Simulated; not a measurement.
Species: Rn III. Configuration: [Hg] 6p4.

Method: Dirac Kohn-Sham, PBE, spin-unpolarised, spherical densities, finite nucleus; open shells fill j = l - 1/2 first; Fermi nuclear charge, rms radius 5.6915 fm; computed with a radial shooting solver on a logarithmic mesh with Libxc functionals.

Energy parts (hartree):
| part | energy |
|---|---|
| total | -23610.8960 |
| kinetic | 27969.1079 |
| electron-nucleus | -60090.8568 |
| Hartree | 8934.4990 |
| exchange-correlation | -423.6460 |

Orbitals (lengths in bohr, moments of r in powers of bohr; <r^-3> diverges for s and p1/2):
| orbital | occ. | eigenvalue (hartree) | <r^2> | <r^4> | <r^-3> |
|---|---|---|---|---|---|
| 1s1/2 | 2 | -3615.203 | 0.0003154 | 2.787e-07 | - |
| 2s1/2 | 2 | -658.3112 | 0.004698 | 0.00003909 | - |
| 2p1/2 | 2 | -633.7625 | 0.003278 | 0.00002275 | - |
| 2p3/2 | 4 | -532.6858 | 0.004452 | 0.00003891 | 27700 |
| 3s1/2 | 2 | -161.9621 | 0.03039 | 0.001400 | - |
| 3p1/2 | 2 | -150.7425 | 0.02747 | 0.001201 | - |
| 3p3/2 | 4 | -127.8822 | 0.03371 | 0.001780 | 6674 |
| 3d3/2 | 4 | -109.5384 | 0.02553 | 0.001149 | 1178 |
| 3d5/2 | 6 | -104.7517 | 0.02721 | 0.001290 | 940.5 |
| 4s1/2 | 2 | -39.14384 | 0.1436 | 0.02968 | - |
| 4p1/2 | 2 | -34.18281 | 0.1446 | 0.03081 | - |
| 4p3/2 | 4 | -28.43686 | 0.1742 | 0.04451 | 1689 |
| 4d3/2 | 4 | -20.37663 | 0.1776 | 0.04926 | 274.6 |
| 4d5/2 | 6 | -19.30595 | 0.1875 | 0.05478 | 213.8 |
| 4f5/2 | 6 | -8.78580 | 0.1937 | 0.07010 | 49.66 |
| 4f7/2 | 8 | -8.52702 | 0.1992 | 0.07405 | 46.84 |
| 5s1/2 | 2 | -8.08137 | 0.6631 | 0.6241 | - |
| 5p1/2 | 2 | -6.28185 | 0.7404 | 0.7959 | - |
| 5p3/2 | 4 | -5.08072 | 0.9013 | 1.183 | 349.9 |
| 5d3/2 | 4 | -2.49510 | 1.273 | 2.560 | 42.71 |
| 5d5/2 | 6 | -2.33207 | 1.357 | 2.920 | 32.63 |
| 6s1/2 | 2 | -1.46841 | 3.680 | 19.70 | - |
| 6p1/2 | 2 | -1.02270 | 4.880 | 35.69 | - |
| 6p3/2 | 2 | -0.86310 | 6.086 | 55.40 | 45.43 |

The highest occupied level is 6p3/2 at -23.486 eV. The density falls to 0.001 e/bohr^3 at r = 3.99 bohr. The electron density at the nucleus is 3.76e+06 e/bohr^3. Summed over all electrons, <r^2> = 55.35 bohr^2, which gives a Langevin (diamagnetic) susceptibility term of -43.8 x 10^-6 cm^3/mol. For comparison, the ionisation energy in NIST's Atomic Spectra Database is 29 eV (semi-empirical). In exact Kohn-Sham theory the highest level is minus the ionisation energy, but local and semilocal functionals leave it too shallow, through self-interaction and a potential that decays too fast; potentials with the right tail come closer.

Beside tabulated values, note that spin-unpolarised runs miss the spin-polarisation part of the exchange energy of open shells.

Cost: the calculation behind this took 0.23 s on one thread (processor not recorded).
